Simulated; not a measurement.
C3H10FNO3W, SMILES `C[N]=[W]([OH])([F])([O]C)[O]C`. The species carries charge 0 and has multiplicity 1. W: def2 effective core potential. The structure was optimised at the PBE0-D4/def2-TZVP level. It is one conformer, not always the lowest.

```xyz
19

C     1.224    2.753   -0.087
N     0.822    1.416   -0.306
W     0.169   -0.104   -0.794
O    -1.103   -0.094   -2.251
F     1.366   -0.572   -2.208
O     0.928   -1.495    0.220
C     1.296   -1.593    1.570
O    -1.382   -0.070    0.292
C    -2.473   -0.949    0.251
H     1.564    3.216   -1.019
H     2.042    2.796    0.639
H     0.387    3.341    0.303
H    -0.721   -0.227   -3.122
H     2.119   -0.909    1.798
H     0.446   -1.349    2.217
H     1.618   -2.617    1.774
H    -2.926   -0.935   -0.746
H    -3.213   -0.632    0.989
H    -2.162   -1.976    0.481
```

Problem. What is the dipole moment at PBE/def2-TZVPP? (An estimate is asked.)

Solution. The program gave: 2.12 D, with components (-0.28, 0.62, 2.01) D in this frame, pointing from negative to positive charge.

Problem. And with r2SCAN, B3LYP, ωB97M-V? (Best estimate.)

Solution. Computed: r2SCAN 2.17 D, B3LYP 2.22 D, ωB97M-V 2.17 D.

Problem. Give the Mulliken charges with PBE, ωB97M-V, B3LYP in def2-TZVPP. (Best estimate.)

Solution. Computed: 
```json
{"atom": "C1", "PBE": "-0.14", "ωB97M-V": "-0.19", "B3LYP": "-0.13"}
{"atom": "N2", "PBE": "-0.24", "ωB97M-V": "-0.30", "B3LYP": "-0.31"}
{"atom": "W3", "PBE": "0.82", "ωB97M-V": "1.07", "B3LYP": "1.10"}
{"atom": "O4", "PBE": "-0.39", "ωB97M-V": "-0.42", "B3LYP": "-0.44"}
{"atom": "F5", "PBE": "-0.33", "ωB97M-V": "-0.37", "B3LYP": "-0.38"}
{"atom": "O6", "PBE": "-0.30", "ωB97M-V": "-0.37", "B3LYP": "-0.38"}
{"atom": "C7", "PBE": "-0.12", "ωB97M-V": "-0.16", "B3LYP": "-0.10"}
{"atom": "O8", "PBE": "-0.29", "ωB97M-V": "-0.36", "B3LYP": "-0.37"}
{"atom": "C9", "PBE": "-0.13", "ωB97M-V": "-0.18", "B3LYP": "-0.12"}
{"atom": "H10", "PBE": "0.11", "ωB97M-V": "0.13", "B3LYP": "0.11"}
{"atom": "H11", "PBE": "0.10", "ωB97M-V": "0.12", "B3LYP": "0.10"}
{"atom": "H12", "PBE": "0.11", "ωB97M-V": "0.13", "B3LYP": "0.11"}
{"atom": "H13", "PBE": "0.19", "ωB97M-V": "0.18", "B3LYP": "0.19"}
{"atom": "H14", "PBE": "0.10", "ωB97M-V": "0.12", "B3LYP": "0.10"}
{"atom": "H15", "PBE": "0.10", "ωB97M-V": "0.12", "B3LYP": "0.10"}
{"atom": "H16", "PBE": "0.10", "ωB97M-V": "0.12", "B3LYP": "0.11"}
{"atom": "H17", "PBE": "0.11", "ωB97M-V": "0.14", "B3LYP": "0.12"}
{"atom": "H18", "PBE": "0.10", "ωB97M-V": "0.12", "B3LYP": "0.11"}
{"atom": "H19", "PBE": "0.09", "ωB97M-V": "0.11", "B3LYP": "0.09"}
```

B3LYP here is the variant with VWN-RPA as its local correlation; programs differ in this.

Wall times of runs on this molecule (19 atoms): PBE0-D4/def2-TZVPP single point, 2.5 s; B97M-V/def2-TZVPP single point, 4.9 s; wB97M-V/def2-TZVPP single point, 5.5 s; PBE0-D4/def2-TZVP relaxation, 83 s. They ran on one NVIDIA H100 GPU, with 4 threads of AMD EPYC 7R13. The hosts and some GPUs were shared, and the program was a development build.
